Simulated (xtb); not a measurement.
xtb input (GFN2-xTB):

```bash
xtb mol.xyz --gfn 2 --ohess tight --chrg 0 --uhf 0
```
mol.xyz:
```
21

C      3.48107505    -0.09860523     0.13467349
C      2.05285365    -0.71413140     0.12993513
C      0.94108930     0.24084510    -0.11805988
C     -0.40671805    -0.35117542    -0.07186925
C     -1.54398835     0.63245342    -0.34478367
C     -2.83598457     0.02955121    -0.36872119
C     -3.85788355     0.35379431     0.51308737
H      3.66549798     0.35397728    -0.84139114
H      3.53674427     0.69289809     0.88006408
H      4.25593440    -0.84021438     0.33736575
H      2.05913627    -1.52561055    -0.63451492
H      1.93803965    -1.23795061     1.09830221
H      1.10511600     0.75351232    -1.09472336
H      0.99808179     1.07114754     0.60397892
H     -0.54200765    -0.82652049     0.86677219
H     -0.44760321    -1.18665760    -0.81574876
H     -1.47554402     1.42779253     0.36024634
H     -1.36238051     1.15498253    -1.37411889
H     -3.05311793    -0.73984242    -1.09909397
H     -3.69109283     1.09690693     1.25215013
H     -4.77941127    -0.15291363     0.43592443
```

Output:

```
           -------------------------------------------------
          |                Calculation Setup                |
           -------------------------------------------------

           -------------------------------------------------
          |                 G F N 2 - x T B                 |
           -------------------------------------------------

        Reference                      10.1021/acs.jctc.8b01176
      * Hamiltonian:
        H0-scaling (s, p, d)           1.850000    2.230000    2.230000
        zeta-weighting                 0.500000
      * Dispersion:
        s8                             2.700000
        a1                             0.520000
        a2                             5.000000
        s9                             5.000000
      * Repulsion:
        kExp                           1.500000    1.000000
        rExp                           1.000000
      * Coulomb:
        alpha                          2.000000
        third order                    shell-resolved
        anisotropic                    true
        a3                             3.000000
        a5                             4.000000
        cn-shift                       1.200000
        cn-exp                         4.000000
        max-rad                        5.000000

          ...................................................
          :                      SETUP                      :
          :.................................................:
          :  # basis functions                  42          :
          :  # atomic orbitals                  42          :
          :  # shells                           28          :
          :  # electrons                        42          :
          :  max. iterations                   250          :
          :  Hamiltonian                  GFN2-xTB          :
          :  restarted?                      false          :
          :  GBSA solvation                  false          :
          :  PC potential                    false          :
          :  electronic temp.          300.0000000     K    :
          :  accuracy                    1.0000000          :
          :  -> integral cutoff          0.2500000E+02      :
          :  -> integral neglect         0.1000000E-07      :
          :  -> SCF convergence          0.1000000E-05 Eh   :
          :  -> wf. convergence          0.1000000E-03 e    :
          :  Broyden damping             0.4000000          :
          :  net charge                          0          :
          :  unpaired electrons                  0          :
          ...................................................

 iter      E             dE          RMSdq      gap      omega  full diag
   1    -22.3808228 -0.223808E+02  0.307E+00    4.72       0.0  T
   2    -22.4320435 -0.512207E-01  0.183E+00    4.67       1.0  T
   3    -22.4263906  0.565287E-02  0.113E+00    4.71       1.0  T
   4    -22.4327170 -0.632641E-02  0.660E-01    4.63       1.0  T
   5    -22.4380458 -0.532877E-02  0.747E-02    4.63       1.0  T
   6    -22.4380576 -0.118597E-04  0.377E-02    4.63       1.0  T
[...]
eigval :      798.30   872.13   895.57   933.36   949.18   976.02
eigval :     1022.81  1049.26  1054.29  1094.42  1106.77  1127.53
eigval :     1177.06  1212.34  1240.97  1254.67  1278.48  1287.50
eigval :     1290.30  1313.75  1352.65  1375.38  1416.30  1418.71
eigval :     1479.81  1495.57  1498.21  1501.33  1504.78  1507.68
eigval :     1721.08  2944.73  2954.86  2963.56  2973.28  2974.18
eigval :     2976.92  2982.86  2987.57  3029.84  3032.21  3037.59
eigval :     3049.66  3096.39  3121.98
 reduced masses (amu)
   1:  9.63   2:  6.64   3: 10.20   4:  9.94   5: 10.04   6: 10.40   7:  9.02   8:  7.10
   9:  7.02  10:  7.80  11:  7.44  12:  2.15  13:  7.92  14:  9.41  15:  8.12  16:  7.57
  17:  5.75  18:  1.69  19:  2.34  20:  3.07  21:  3.81  22:  6.10  23:  4.35  24:  3.76
  25:  1.81  26:  4.96  27:  9.61  28:  8.72  29:  8.43  30:  7.39  31:  7.38  32:  5.46
  33:  3.44  34:  3.21  35:  2.19  36:  2.12  37:  2.95  38:  3.54  39:  4.48  40:  5.47
  41:  3.17  42:  2.42  43:  2.04  44:  1.89  45:  2.00  46:  1.80  47:  1.53  48:  1.66
  49: 11.21  50:  1.79  51:  1.91  52:  1.95  53:  1.73  54:  1.62  55:  1.58  56:  1.66
  57:  1.58  58:  1.96  59:  1.90  60:  1.29  61:  1.82  62:  1.54  63:  2.08
 IR intensities (km·mol⁻¹)
   1:  0.01   2:  0.03   3:  0.00   4:  0.00   5:  0.00   6:  0.01   7:  0.01   8:  0.01
   9:  0.05  10:  0.01  11:  0.03  12:  0.00  13:  0.09  14:  0.01  15:  0.50  16:  0.47
  17:  1.85  18: 10.39  19:  0.21  20:  4.07  21: 12.36  22:  0.96  23:  2.12  24:  2.05
  25: 12.12  26:  7.23  27:  1.44  28:  0.22  29:  0.10  30:  3.79  31:  2.61  32:  0.85
  33:  0.17  34:  0.52  35:  0.28  36:  0.15  37:  0.84  38:  2.28  39:  0.01  40:  0.67
  41:  1.15  42:  3.07  43:  0.33  44:  0.07  45:  0.07  46:  0.28  47:  2.47  48:  1.35
  49: 15.26  50: 20.24  51:  0.17  52:  0.89  53: 63.82  54: 23.92  55: 31.82  56: 53.22
  57:130.07  58: 62.03  59: 59.22  60: 33.46  61: 50.24  62: 24.77  63: 61.55
 Raman intensities (Ä⁴*amu⁻¹)
Molecule has no symmetry elements
It seems to be the C1 point group
   1:  0.00   2:  0.00   3:  0.00   4:  0.00   5:  0.00   6:  0.00   7:  0.00   8:  0.00
   9:  0.00  10:  0.00  11:  0.00  12:  0.00  13:  0.00  14:  0.00  15:  0.00  16:  0.00
  17:  0.00  18:  0.00  19:  0.00  20:  0.00  21:  0.00  22:  0.00  23:  0.00  24:  0.00
  25:  0.00  26:  0.00  27:  0.00  28:  0.00  29:  0.00  30:  0.00  31:  0.00  32:  0.00
  33:  0.00  34:  0.00  35:  0.00  36:  0.00  37:  0.00  38:  0.00  39:  0.00  40:  0.00
  41:  0.00  42:  0.00  43:  0.00  44:  0.00  45:  0.00  46:  0.00  47:  0.00  48:  0.00
  49:  0.00  50:  0.00  51:  0.00  52:  0.00  53:  0.00  54:  0.00  55:  0.00  56:  0.00
  57:  0.00  58:  0.00  59:  0.00  60:  0.00  61:  0.00  62:  0.00  63:  0.00
 output can be read by thermo (or use thermo option).
 writing <g98.out> molden fake output.
 recommended (thermochemical) frequency scaling factor: 1.0
           -------------------------------------------------
          |             Thermodynamic Functions             |
           -------------------------------------------------

c1  symmetry found (for desy threshold:  0.10E+00) used in thermo

          ...................................................
          :                      SETUP                      :
          :.................................................:
          :  # frequencies                          57      :
          :  # imaginary freq.                       0      :
          :  linear?                             false      :
          :  only rotor calc.                    false      :
          :  symmetry                               c1      :
          :  rotational number                       1      :
          :  scaling factor                  1.0000000      :
          :  rotor cutoff                   50.0000000 cm⁻¹ :
          :  imag. cutoff                  -20.0000000 cm⁻¹ :
          :.................................................:

    mode    ω/cm⁻¹     T·S(HO)/kcal·mol⁻¹    T·S(FR)/kcal·mol⁻¹   T·S(vib)
   ------------------------------------------------------------------------
       1     52.32    -1.40952 ( 54.53%)    -1.04287 ( 45.47%)    -1.24281
       2     61.27    -1.31663 ( 69.27%)    -0.99617 ( 30.73%)    -1.21815
       3    105.73    -0.99755 ( 95.24%)    -0.83459 (  4.76%)    -0.98979
       4    122.98    -0.91023 ( 97.34%)    -0.78983 (  2.66%)    -0.90703
       5    138.32    -0.84285 ( 98.32%)    -0.75502 (  1.68%)    -0.84137
       6    233.61    -0.55189 ( 99.79%)    -0.59981 (  0.21%)    -0.55199
       7    275.26    -0.46598 ( 99.89%)    -0.55121 (  0.11%)    -0.46608
   ------------------------------------------------------------------------

   temp. (K)  partition function   enthalpy   heat capacity  entropy
                                   cal/mol     cal/K/mol   cal/K/mol   J/K/mol
 298.15  VIB   803.                 4072.814     25.533     26.022
         ROT  0.320E+06              888.752      2.981     28.173
         INT  0.257E+09             4961.566     28.514     54.196
         TR   0.941E+27             1481.254      4.968     39.645
         TOT                        6442.8204    33.4823    93.8410   392.6309

       T/K    H(0)-H(T)+PV         H(T)/Eh          T*S/Eh         G(T)/Eh
   ------------------------------------------------------------------------
    298.15    0.102673E-01    0.201529E+00    0.445869E-01    0.156942E+00
   ------------------------------------------------------------------------

         :::::::::::::::::::::::::::::::::::::::::::::::::::::
         ::                  THERMODYNAMIC                  ::
         :::::::::::::::::::::::::::::::::::::::::::::::::::::
         :: total free energy         -21.942484866387 Eh   ::
         ::.................................................::
         :: total energy              -22.099427017485 Eh   ::
         :: zero point energy           0.191261765270 Eh   ::
         :: G(RRHO) w/o ZPVE           -0.034319614172 Eh   ::
         :: G(RRHO) contrib.            0.156942151098 Eh   ::
         :::::::::::::::::::::::::::::::::::::::::::::::::::::
Note: The following floating-point exceptions are signalling: IEEE_UNDERFLOW_FLAG IEEE_DENORMAL
normal termination of xtb

optimized geometry written to: xtbopt.xyz

           -------------------------------------------------
          | TOTAL ENERGY              -22.099427017485 Eh   |
          | TOTAL ENTHALPY            -21.897897964444 Eh   |
          | TOTAL FREE ENERGY         -21.942484866387 Eh   |
          | GRADIENT NORM               0.000117453024 Eh/α |
          | HOMO-LUMO GAP               5.394233558835 eV   |
           -------------------------------------------------

------------------------------------------------------------------------
------------------------------------------------------------------------
 total:
 SCF:
 ANC optimizer:
 analytical hessian:
```
